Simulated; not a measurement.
Pd3+, configuration [Kr] 4d5 5p2 (not the ground configuration). Method: scalar-relativistic Kohn-Sham, r2SCAN, spin-polarised, spherical densities, finite nucleus; open shells are filled with parallel spins first (spin-orbit coupling, left out, can overturn this in heavy ions); meta-GGA in the generalised Kohn-Sham scheme; Fermi nuclear charge, rms radius 4.5318 fm; computed with a radial shooting solver on a logarithmic mesh with Libxc functionals.

Unscreened Slater integrals over Kohn-Sham orbitals (cm^-1). They are taken over the spin-up orbitals. Empty in this configuration: 5s.

| integral | value |
|---|---|
| F0(5p,5p) | 76916 |
| F2(5p,5p) | 42131 |
| F0(5p,4d) | 94107 |
| F2(5p,4d) | 29891 |
| G1(5p,4d) | 10748 |
| G3(5p,4d) | 9807.4 |
| F0(5p,4p) | 96507 |
| F2(5p,4p) | 25019 |
| G0(5p,4p) | 5148.7 |
| G2(5p,4p) | 6736.0 |
| F0(5p,4s) | 97358 |
| G1(5p,4s) | 7173.6 |
| F0(5p,5s) | 81492 |
| G1(5p,5s) | 54723 |
| F0(4d,4d) | 161830 |
| F2(4d,4d) | 82493 |
| F4(4d,4d) | 54639 |
| F0(4d,4p) | 176410 |
| F2(4d,4p) | 89377 |
| G1(4d,4p) | 113020 |
| G3(4d,4p) | 69812 |
| F0(4d,4s) | 181670 |
| G2(4d,4s) | 84566 |
| F0(4d,5s) | 104870 |
| G2(4d,5s) | 16192 |
| F0(4p,4p) | 195940 |
| F2(4p,4p) | 103630 |
| F0(4p,4s) | 203310 |
| G1(4p,4s) | 138850 |
| F0(4p,5s) | 108050 |
| G1(4p,5s) | 8460.4 |
| F0(4s,4s) | 211740 |
| F0(4s,5s) | 109140 |
| G0(4s,5s) | 5733.7 |
| F0(5s,5s) | 87426 |

Derived for the open shells (J is the average intra-shell exchange parameter used in DFT+U). 4d: Racah B = F2/49 - 5 F4/441 = 1064 cm^-1, C = 35 F4/441 = 4336 cm^-1, C/B = 4.08, F4/F2 = 0.662, J = (F2 + F4)/14 = 9795 cm^-1. 5p: J = F2/5 = 8426 cm^-1.

Timing: the calculation behind this took 0.28 s on one thread of Intel Xeon Platinum 8259CL. The host was shared with other jobs.
